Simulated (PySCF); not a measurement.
## Cost of response and excited-state runs on SMILES CC1=CC=C[S@@]1=O, C₅H₆OS

Cartesian coordinates in Å; atom numbers follow the order of the lines, from 1:
```xyz
13

C    -1.991   -0.105   -0.322
C    -0.522   -0.070   -0.165
C     0.392   -1.034   -0.296
C     1.751   -0.603   -0.033
C     1.859    0.679    0.311
S     0.277    1.545    0.164
O    -0.161    2.022    1.481
H    -2.455    0.413    0.518
H    -2.288    0.414   -1.234
H    -2.360   -1.128   -0.362
H     0.166   -2.061   -0.538
H     2.576   -1.296   -0.088
H     2.751    1.227    0.546
```

PySCF with density fitting, on 1 thread of an Arm Neoverse N1, shared host. Command: `OMP_NUM_THREADS=1 python excited_run.py task.json out`

Q: How long does this run take, and how much memory?
- excited states, wB97X-D/def2-SVP; Tamm-Dancoff; spin-orbit couplings; 8 states; 4 triplets; quadratic response for 4 states

A: 
| run | level | basis functions | wall time | peak memory (GiB) |
| --- | --- | --- | --- | --- |
| excited states | wB97X-D/def2-SVP | 132 | 28 s | 0.55 |

Times from a shared host are rough.
